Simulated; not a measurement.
Series: icosahedral aluminium superatoms. All species are isolated molecules in the gas phase. Each species was relaxed from one start; no search for lower structures was made at this level. Multiplicities of some members were assumed. In the def2 sets, heavy atoms carry core potentials. Strings in code marks are SMILES.

All values below come from PBE0-D3(BJ)/def2-SVPD // B3LYP-D3(BJ)/def2-SVP.

```
species  mean distance from the central atom to its bonded neighbours (Å)  coordination number   HOMO (eV)
-------  ----------------------------------------------------------------  -------------------  ----------
Al12C                                                                   –                    –       -5.49
Al12Si                                                              2.650                   12       -5.83
Al12Ge                                                              2.676                   12       -5.81
Al12P+                                                              2.658                   12       -9.17
Al12N+                                                                  –                    –  (withheld)
Al13I-                                                         (withheld)                   12           –
```

Task: What belongs in the gaps?

Result: 
- Al12N+, HOMO (eV): -8.91
- Al13I-, mean distance from the central atom to its bonded neighbours (Å): 2.662
